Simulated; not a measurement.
Lu2+, 69 electrons, occupied as [Kr] 4d10 4f14 5s2 5p5.5 6s1 6p0.5 (fractional occupations, a model configuration).

Method: scalar-relativistic Kohn-Sham, LDA (Slater exchange, Perdew-Wang correlation), spin-polarised, spherical densities, finite nucleus; open shells are filled with parallel spins first (spin-orbit coupling, left out, can overturn this in heavy ions); Fermi nuclear charge, rms radius 5.37 fm; computed with a radial shooting solver on a logarithmic mesh with Libxc functionals.

Energy parts (eV):
part                      energy
total                 -395959.61
kinetic                432423.58
electron-nucleus      -974428.53
Hartree                153954.88
exchange-correlation    -7909.54

Orbitals (lengths in bohr, moments of r in powers of bohr; r(max) is where P^2 peaks):
orbital,occ.,eigenvalue (eV),r(max)
1s up,1,-63191.99,0.01215
1s down,1,-63191.92,0.01215
2s up,1,-10776.23,0.06937
2s down,1,-10776.19,0.06937
2p up,3,-9488.971,0.05661
2p down,3,-9488.920,0.05661
3s up,1,-2457.771,0.1959
3s down,1,-2457.737,0.1959
3p up,3,-2071.311,0.1932
3p down,3,-2071.274,0.1932
3d up,5,-1605.804,0.1573
3d down,5,-1605.766,0.1573
4s up,1,-505.5199,0.4463
4s down,1,-505.4572,0.4463
4p up,3,-378.6290,0.4672
4p down,3,-378.5566,0.4672
4d up,5,-212.9187,0.4809
4d down,5,-212.8216,0.4809
5s up,1,-82.4176,1.040
5s down,1,-81.9023,1.040
5p up,3,-52.5363,1.187
5p down,2.5,-51.9277,1.186
4f up,7,-31.0003,0.4681
4f down,7,-30.7909,0.4678
6s up,1,-19.7825,2.669
6s down,0,-18.4072,2.651
6p up,0.5,-13.9352,3.269
6p down,0,-12.6737,3.308

The highest occupied level is 6p up at -13.935 eV. The configuration is held as typed, so some empty levels lie below it. Spin moment in Bohr magnetons: 2. Summed over all electrons, <r^2> = 47.54 bohr^2, which gives a Langevin (diamagnetic) susceptibility term of -37.7 x 10^-6 cm^3/mol. The density falls to 0.001 e/bohr^3 at r = 4.37 bohr. The spin density at the nucleus is 81.65 e/bohr^3 (1s -0.15, 2s 0.16, 3s 0.19, 4s -0.14, 5s -2.00, 6s 83.60). The electron density at the nucleus is 1.172e+06 e/bohr^3 (large components only).

Time and hardware: the run behind this took 0.38 s of wall time on one thread (processor not recorded).
